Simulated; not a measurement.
Coupled-cluster diagnostics for closo-1,2-C2B4 (C2H6B4).

Geometry of the singlet (PBE0-D4/def2-SVP):

```xyz
12

B     0.8475   -0.1050    0.8669
B    -0.8818   -0.1892    0.8464
B    -0.0930    1.2088    0.2445
B    -0.8552    0.1129   -0.8583
C     0.7525    0.2050   -0.7168
C     0.0485   -1.0429   -0.1796
H     1.5291    0.2587   -1.4765
H     1.7823   -0.3275    1.5748
H     0.2106   -2.0783   -0.4703
H    -1.7167   -0.5416    1.6259
H    -0.0582    2.3981    0.3603
H    -1.5655    0.1008   -1.8173
```

Correlated methods freeze 6 core orbitals. Another isomer (singlet) lies 0.37 eV lower at PBE0-D4/def2-TZVP; other spin states weren't run for this one.

(1) Estimate the CCSD(T) correlation energy, the shares of MP2 and (T), T1 and the reference's ⟨S²⟩ for: charge 0, singlet, own geometry in def2-TZVP; and the rough time on 4 threads of Arm Neoverse V2 on a shared host.

## Answers

(1) 
```csv
state,basis,correlation (eV),MP2 share (%),(T) share (%),T1,⟨S²⟩ (pure),wall time
"charge 0, singlet, own geometry",def2-TZVP,-22.377,91.5,5.1,0.009,0.00 (0.00),56 s
```
Customary marks for T1 are 0.02 (closed shells), 0.045 (open shells) and about 0.05 (3d metals). T1 stays under 0.02 throughout.
